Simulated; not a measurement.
Results of a calculation; reference values are marked as such.
Task: The radon ion Rn9+ is in [Xe] 4f14 5d9. Level of theory: scalar-relativistic Kohn-Sham, BLYP, spin-polarised, spherical densities, finite nucleus; Fermi nuclear charge, rms radius of each element as measured or else 0.836 A^(1/3) + 0.57 fm (a radial shooting solver on a logarithmic mesh with Libxc functionals). Open shells are filled with parallel spins first. One electron is removed from 5d, 4f, 5s, 5p in turn, with full relaxation. Which removal costs least, and what does each cost?

Result: 5d 176.85 eV; 5p 262.58 eV; 5s 338.48 eV; 4f 364.11 eV. The 5d electron leaves first.

Run times: 5 timed runs behind this took 0.28 to 0.29 s of wall time each (median 0.28 s), on one thread (processor not recorded).
